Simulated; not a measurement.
Program: an electronic-structure code. Geometries: PBE0-D4/def2-TZVP. ΔE: electronic, gas phase. CCSD(T)/CBS adds triple-zeta CCSD(T) − MP2 to the extrapolated MP2 energy (def2 sets, frozen cores). This one scheme is used for every species. DFT in def2-TZVPP. B3LYP here is the variant with VWN-RPA as its local correlation; programs differ in this. Elements past krypton have def2 core potentials. For I outer-core shells are correlated without core-valence functions, which leaves a few kJ/mol of doubt a bond. One conformer a species, not always the lowest.

Reaction (ligand exchange at the Si–I bond): `C[SiH](Cl)I` + NH₃ → `C[SiH](N)Cl` + HI

`C[SiH](Cl)I`:

Cartesian coordinates in Å:
```
C 0.898 0.548 -0.040
Si -0.628 -0.497 -0.116
Cl -2.143 0.560 -1.008
I -1.308 -1.146 2.134
H 1.714 -0.014 0.421
H 1.196 0.843 -1.049
H 0.716 1.448 0.550
H -0.444 -1.741 -0.892
```

NH₃:

Cartesian coordinates in Å:
```
N 0.098 -0.176 -0.197
H -0.399 0.605 -0.606
H -0.544 -0.638 0.436
H 0.845 0.209 0.367
```

`C[SiH](N)Cl`:

```xyz
10

C    -0.620   -0.525    1.152
Si    0.482    0.421    0.001
N    -0.149    0.369   -1.583
Cl    2.386   -0.401    0.174
H    -0.217   -0.512    2.166
H    -1.622   -0.089    1.165
H    -0.700   -1.569    0.837
H     0.647    1.847    0.364
H    -0.445   -0.509   -1.979
H     0.240    0.967   -2.295
```

HI:

Cartesian coordinates in Å:
```
I 0.624 -0.498 -0.106
H -0.624 0.498 0.106
```

```csv
level,ΔE (kcal/mol),difference from CCSD(T)/CBS
r2SCAN-D4,5.8,-0.9
B3LYP-D4,5.1,-1.6
ωB97M-V,5.0,-1.7
r2SCAN,5.8,-0.9
B3LYP,4.1,-2.6
r2SCAN0,5.8,-0.9
CAM-B3LYP,2.6,-4.1
LC-ωPBE,4.5,-2.2
HF/def2-TZVPP,3.3,-3.4
MP2/def2-TZVPP,6.8,0.1
CCSD/def2-TZVPP,4.1,-2.6
CCSD(T)/def2-TZVPP,4.6,-2.1
HF/def2-QZVPP,3.3,-3.4
SCS-MP2/def2-QZVPP,6.5,-0.2
HF/CBS(def2),3.3,-3.4
MP2/CBS(def2),8.9,2.2
CCSD(T)/CBS,6.7,0
```

Largest T1 diagnostic among the species: 0.009.

Leaving LDA and LC-ωPBE aside and taking each functional with its dispersion term where it has one, the values, not all of them listed here, spread over 3.9 kcal/mol, from CAM-B3LYP-D4 to PBE-D4. LDA lies −2.1 kcal/mol from PBE without D4. At CCSD(T), def2-SVP lies −3.3 kcal/mol from the extrapolated value and def2-TZVPP −2.1 kcal/mol. The D4 term adds +1.0 kcal/mol with B3LYP and +0.5 kcal/mol with PBE0; it sums over pairs of atoms, weighted by their polarisabilities, and B3LYP, whose exchange is more repulsive, gets the larger term.

CCSD(T)/CBS has its own doubt, a few kJ/mol and more with outer-core shells, so smaller differences from it don't rank the levels.

Wall-clock times of runs on species here (2 to 10 atoms): LC-wPBE/def2-TZVPP single point, 0.75 s on 2 threads; CCSD(T)/def2-SVP single point (4 runs), 0.35 to 3.5 s each on 2 to 4 threads; B3LYP-D4/def2-TZVPP single point (4 runs), 0.4 to 5.5 s each on 2 to 4 threads; B97M-V/def2-TZVPP single point (4 runs), 0.9 to 8.5 s each on 2 to 4 threads; CCSD(T)/def2-QZVPP single point (2 runs), 2.6 to 10 s each on 2 threads; PBE0-D4/def2-TZVP vibrational analysis (4 runs), 3.6 to 95 s each on 2 to 4 threads, plus one NVIDIA H100 GPU for one of the runs. They ran on AMD EPYC 7R13 or Arm Neoverse V2 (where recorded). Some hosts and some GPUs were shared, so the times are rough. The program was a development build.
